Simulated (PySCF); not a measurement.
PySCF input file for Al2(mu-Me)2(H)4 (C2H10Al2), SMILES [CH3][AlH2].[CH3][AlH2] (of the two monomers; the molecule is their bridged dimer), neutral, multiplicity 1, ωB97X-D3(BJ)/def2-SVP. 

```python
import numpy as np
from pyscf import gto, scf, dft
from pyscf.geomopt import geometric_solver

mol = gto.M(
    atom='''
    Al    0.01144009    1.28952915   -0.21670684
    Al   -0.01144009   -1.28952915   -0.21670684
    C    -1.65691321    0.01752731    0.33118916
    H    -2.30060420    0.89180026    0.12520515
    H    -2.31512043   -0.84051208    0.10411978
    H    -1.54546225    0.00354067    1.43475890
    H     0.01848474    1.71692771   -1.70671384
    H     0.02584487    2.39873026    0.87268405
    C     1.65691321   -0.01752731    0.33118916
    H     2.30060420   -0.89180026    0.12520514
    H     2.31512042    0.84051209    0.10411978
    H     1.54546225   -0.00354068    1.43475890
    H    -0.01848475   -1.71692770   -1.70671384
    H    -0.02584487   -2.39873026    0.87268404
    ''',
    basis='def2-SVP',
    charge=0,
    spin=0,
    max_memory=1600,
    verbose=3,
)
mf = dft.RKS(mol, xc='wb97x-d3bj').density_fit(auxbasis='def2-universal-jkfit')
mf.grids.level = 3
mf.conv_tol = 1e-9
mf.max_cycle = 100
mf.kernel()
conv, mol_eq = geometric_solver.kernel(mf, convergence_set='GAU_TIGHT', maxsteps=100)
print(mol_eq.tostring(format='xyz'))
mf.reset(mol_eq)
mf.kernel()
```

Program output:

```
[...]
   H  -0.022140  -2.244154   1.213252    0.000114 -0.000115 -0.001096
converged SCF energy = -566.989564066976
--------------- DFRKS_Scanner gradients ---------------
         x                y                z
0 Al    -0.0000223394     0.0000052346     0.0000052356
1 Al     0.0000223151    -0.0000052798     0.0000052374
2 C     0.0000422726     0.0000145634     0.0000005453
3 H    -0.0000116671    -0.0000062577     0.0000006621
4 H    -0.0000077819     0.0000030420     0.0000008034
5 H    -0.0000058904    -0.0000035426     0.0000005384
6 H     0.0000029916     0.0000011878     0.0000017821
7 H     0.0000074030     0.0000004260     0.0000006998
8 C    -0.0000422972    -0.0000145520     0.0000005494
9 H     0.0000116878     0.0000062164     0.0000006405
10 H     0.0000078068    -0.0000030072     0.0000007757
11 H     0.0000058897     0.0000035300     0.0000005914
12 H    -0.0000029887    -0.0000011849     0.0000017901
13 H    -0.0000074049    -0.0000004256     0.0000006968
----------------------------------------------
cycle 22: E = -566.989564067  dE = -1.13571e-08  norm(grad) = 7.63749e-05
Step   21 : Displace = 1.459e-04/2.106e-04 (rms/max) Trust = 1.522e-04 (-) Grad = 2.041e-05/4.473e-05 (rms/max) E (change) = -566.9895640670 (-1.136e-08) Quality = 0.258
Hessian Eigenvalues: 3.79444e-04 1.81721e-03 4.53698e-03 ... 3.25808e-01 3.29815e-01 3.31230e-01

Geometry optimization cycle 23
Cartesian coordinates (Angstrom)
 Atom        New coordinates             dX        dY        dZ
  Al   0.012266   1.278319  -0.041466    0.000078  0.000022 -0.001114
  Al  -0.012264  -1.278349  -0.041467   -0.000078 -0.000021 -0.001114
   C  -1.674094   0.016224   0.270283   -0.000058 -0.000065 -0.001093
   H  -2.194204   0.874990  -0.195162    0.000095 -0.000065 -0.001259
   H  -2.210412  -0.832453  -0.195270   -0.000111 -0.000089 -0.000983
   H  -1.928942   0.018548   1.340893   -0.000044  0.000128 -0.001091
   H   0.017187   1.777112  -1.546277   -0.000014 -0.000020 -0.001122
   H   0.021985   2.244204   1.212089   -0.000158  0.000083 -0.001166
   C   1.674096  -0.016256   0.270281    0.000059  0.000066 -0.001093
   H   2.194205  -0.875021  -0.195166   -0.000095  0.000066 -0.001259
   H   2.210414   0.832422  -0.195272    0.000111  0.000090 -0.000983
   H   1.928945  -0.018581   1.340891    0.000044 -0.000127 -0.001092
   H  -0.017188  -1.777141  -1.546278    0.000013  0.000021 -0.001122
   H  -0.021982  -2.244236   1.212086    0.000158 -0.000082 -0.001166
converged SCF energy = -566.9895640848
--------------- DFRKS_Scanner gradients ---------------
         x                y                z
0 Al    -0.0000117297     0.0000179786     0.0000032562
1 Al     0.0000117442    -0.0000179156     0.0000032563
2 C     0.0000194482     0.0000060125     0.0000045350
3 H    -0.0000070506    -0.0000049796    -0.0000010670
4 H    -0.0000051243     0.0000034754     0.0000005064
5 H    -0.0000032664    -0.0000024170     0.0000011298
6 H     0.0000018689     0.0000013615     0.0000031063
7 H     0.0000053784     0.0000012324    -0.0000011767
8 C    -0.0000194250    -0.0000060150     0.0000045283
9 H     0.0000070426     0.0000049840    -0.0000010597
10 H     0.0000051139    -0.0000035077     0.0000005203
11 H     0.0000032612     0.0000024047     0.0000011015
12 H    -0.0000018712    -0.0000013664     0.0000031043
13 H    -0.0000053808    -0.0000012447    -0.0000011649
----------------------------------------------
cycle 23: E = -566.989564085  dE = -1.7824e-08  norm(grad) = 4.65566e-05
Step   22 : Displace = 1.397e-04/1.922e-04 (rms/max) Trust = 1.522e-04 (=) Grad = 1.244e-05/2.171e-05 (rms/max) E (change) = -566.9895640848 (-1.782e-08) Quality = 0.317
Hessian Eigenvalues: 3.36800e-04 1.81374e-03 3.88389e-03 ... 3.25829e-01 3.29815e-01 3.31238e-01

Geometry optimization cycle 24
Cartesian coordinates (Angstrom)
 Atom        New coordinates             dX        dY        dZ
  Al   0.012334   1.278303  -0.042904    0.000068 -0.000016 -0.001438
  Al  -0.012333  -1.278334  -0.042905   -0.000069  0.000015 -0.001438
   C  -1.674148   0.016163   0.268863   -0.000054 -0.000061 -0.001420
   H  -2.194112   0.874911  -0.196769    0.000092 -0.000078 -0.001607
   H  -2.210505  -0.832572  -0.196535   -0.000093 -0.000119 -0.001266
   H  -1.928971   0.018711   1.339477   -0.000028  0.000163 -0.001416
   H   0.017169   1.777055  -1.547728   -0.000018 -0.000057 -0.001451
   H   0.021811   2.244221   1.210626   -0.000173  0.000017 -0.001463
   C   1.674150  -0.016195   0.268861    0.000054  0.000060 -0.001420
   H   2.194113  -0.874943  -0.196773   -0.000092  0.000078 -0.001607
   H   2.210506   0.832540  -0.196537    0.000093  0.000118 -0.001266
   H   1.928973  -0.018744   1.339475    0.000028 -0.000163 -0.001416
   H  -0.017170  -1.777085  -1.547729    0.000018  0.000056 -0.001451
   H  -0.021809  -2.244254   1.210624    0.000173 -0.000018 -0.001463
converged SCF energy = -566.989564094058
--------------- DFRKS_Scanner gradients ---------------
         x                y                z
0 Al    -0.0000024435     0.0000182910     0.0000014543
1 Al     0.0000024145    -0.0000182053     0.0000014624
2 C    -0.0000000966     0.0000001503     0.0000068438
3 H    -0.0000016342    -0.0000032376    -0.0000018576
4 H    -0.0000020434     0.0000023250     0.0000008028
5 H    -0.0000006445    -0.0000013504     0.0000011891
6 H     0.0000005421     0.0000012390     0.0000032541
7 H     0.0000031268     0.0000014299    -0.0000014177
8 C     0.0000000799    -0.0000001880     0.0000068281
9 H     0.0000016501     0.0000032012    -0.0000018743
10 H     0.0000020570    -0.0000023002     0.0000007892
11 H     0.0000006515     0.0000013479     0.0000012340
12 H    -0.0000005409    -0.0000012449     0.0000032552
13 H    -0.0000031282    -0.0000014389    -0.0000014136
----------------------------------------------
cycle 24: E = -566.989564094  dE = -9.25797e-09  norm(grad) = 2.98161e-05
Step   23 : Displace = 1.531e-04/2.191e-04 (rms/max) Trust = 1.522e-04 (=) Grad = 7.969e-06/1.851e-05 (rms/max) E (change) = -566.9895640941 (-9.258e-09) Quality = 0.152
Hessian Eigenvalues: 2.92839e-04 1.81118e-03 3.27324e-03 ... 3.25832e-01 3.29816e-01 3.31449e-01

Geometry optimization cycle 25
Cartesian coordinates (Angstrom)
 Atom        New coordinates             dX        dY        dZ
  Al   0.012359   1.278271  -0.043771    0.000024 -0.000032 -0.000867
  Al  -0.012357  -1.278303  -0.043773   -0.000024  0.000031 -0.000867
   C  -1.674167   0.016136   0.268006   -0.000018 -0.000027 -0.000857
   H  -2.194069   0.874879  -0.197701    0.000043 -0.000032 -0.000931
   H  -2.210543  -0.832630  -0.197312   -0.000037 -0.000058 -0.000776
   H  -1.928968   0.018786   1.338624    0.000002  0.000075 -0.000852
   H   0.017155   1.776998  -1.548605   -0.000015 -0.000057 -0.000878
   H   0.021714   2.244184   1.209767   -0.000097 -0.000037 -0.000859
   C   1.674168  -0.016169   0.268004    0.000018  0.000026 -0.000856
   H   2.194070  -0.874912  -0.197704   -0.000043  0.000031 -0.000931
   H   2.210544   0.832597  -0.197314    0.000037  0.000058 -0.000776
   H   1.928971  -0.018820   1.338622   -0.000002 -0.000076 -0.000852
   H  -0.017155  -1.777030  -1.548607    0.000015  0.000056 -0.000878
   H  -0.021712  -2.244218   1.209765    0.000097  0.000036 -0.000859
converged SCF energy = -566.989564097286
--------------- DFRKS_Scanner gradients ---------------
         x                y                z
0 Al     0.0000014520     0.0000100238     0.0000006871
1 Al    -0.0000014564    -0.0000100395     0.0000006790
2 C    -0.0000054723    -0.0000016094     0.0000064215
3 H     0.0000010751    -0.0000019718    -0.0000018179
4 H    -0.0000008148     0.0000011024     0.0000013934
5 H     0.0000002606    -0.0000006369     0.0000013396
6 H    -0.0000002650     0.0000008012     0.0000024879
7 H     0.0000016023     0.0000010863    -0.0000002248
8 C     0.0000055000     0.0000015961     0.0000064184
9 H    -0.0000010864     0.0000019769    -0.0000018084
10 H     0.0000008133    -0.0000011022     0.0000013966
11 H    -0.0000002607     0.0000006345     0.0000013336
12 H     0.0000002659    -0.0000008020     0.0000025033
13 H    -0.0000016036    -0.0000010875    -0.0000002361
----------------------------------------------
cycle 25: E = -566.989564097  dE = -3.22723e-09  norm(grad) = 2.01136e-05
Step   24 : Displace = 7.611e-05/1.023e-04 (rms/max) Trust = 7.612e-05 (-) Grad = 5.376e-06/1.017e-05 (rms/max) E (change) = -566.9895640973 (-3.227e-09) Quality = 0.095
Hessian Eigenvalues: 2.72049e-04 1.81542e-03 2.89697e-03 ... 3.25830e-01 3.29816e-01 3.31290e-01

Geometry optimization cycle 26
Cartesian coordinates (Angstrom)
 Atom        New coordinates             dX        dY        dZ
  Al   0.012358   1.278242  -0.044283   -0.000001 -0.000029 -0.000511
  Al  -0.012357  -1.278275  -0.044284    0.000001  0.000029 -0.000511
   C  -1.674166   0.016130   0.267499    0.000000 -0.000006 -0.000507
   H  -2.194060   0.874873  -0.198217    0.000009 -0.000006 -0.000516
   H  -2.210545  -0.832650  -0.197790   -0.000003 -0.000020 -0.000478
   H  -1.928954   0.018808   1.338121    0.000014  0.000022 -0.000503
   H   0.017143   1.776956  -1.549124   -0.000011 -0.000043 -0.000519
   H   0.021666   2.244138   1.209273   -0.000048 -0.000046 -0.000494
   C   1.674167  -0.016163   0.267498   -0.000001  0.000007 -0.000507
   H   2.194060  -0.874905  -0.198220   -0.000009  0.000006 -0.000516
   H   2.210546   0.832618  -0.197792    0.000002  0.000020 -0.000479
   H   1.928956  -0.018841   1.338119   -0.000014 -0.000021 -0.000503
   H  -0.017144  -1.776987  -1.549126    0.000011  0.000043 -0.000519
   H  -0.021663  -2.244172   1.209271    0.000048  0.000046 -0.000494
converged SCF energy = -566.989564099006
--------------- DFRKS_Scanner gradients ---------------
         x                y                z
0 Al     0.0000018931     0.0000013378     0.0000006989
1 Al    -0.0000018776    -0.0000013178     0.0000007073
2 C    -0.0000035134    -0.0000013493     0.0000051056
3 H     0.0000012229    -0.0000006493    -0.0000013439
4 H    -0.0000003513     0.0000001702     0.0000014769
5 H     0.0000002869    -0.0000002341     0.0000016582
6 H    -0.0000006756     0.0000003217     0.0000015582
7 H     0.0000008017     0.0000005686     0.0000011416
8 C     0.0000035317     0.0000013685     0.0000051043
9 H    -0.0000012392     0.0000006589    -0.0000013322
10 H     0.0000003407    -0.0000001840     0.0000014828
11 H    -0.0000002904     0.0000002272     0.0000016390
12 H     0.0000006749    -0.0000003269     0.0000015544
13 H    -0.0000008015    -0.0000005706     0.0000011296
----------------------------------------------
cycle 26: E = -566.989564099  dE = -1.72008e-09  norm(grad) = 1.09816e-05
Step   25 : Displace = 3.561e-05/5.961e-05 (rms/max) Trust = 3.806e-05 (-) Grad = 2.935e-06/6.356e-06 (rms/max) E (change) = -566.9895640990 (-1.720e-09) Quality = 0.087
Hessian Eigenvalues: 2.72049e-04 1.81542e-03 2.89697e-03 ... 3.25830e-01 3.29816e-01 3.31290e-01
Converged! =D

14
XYZ from PySCF
Al          0.01235763        1.27824211       -0.04428274
Al         -0.01235679       -1.27827450       -0.04428378
C          -1.67416624        0.01613000        0.26749943
H          -2.19405976        0.87487307       -0.19821701
H          -2.21054533       -0.83265001       -0.19779038
H          -1.92895402        0.01880751        1.33812102
H           0.01714320        1.77695591       -1.54912428
H           0.02166571        2.24413793        1.20927333
C           1.67416739       -0.01616263        0.26749757
H           2.19406030       -0.87490534       -0.19822015
H           2.21054597        0.83261774       -0.19779209
H           1.92895632       -0.01884109        1.33811886
H          -0.01714399       -1.77698711       -1.54912574
H          -0.02166349       -2.24417156        1.20927134
converged SCF energy = -566.989564099008
```

The run converged.
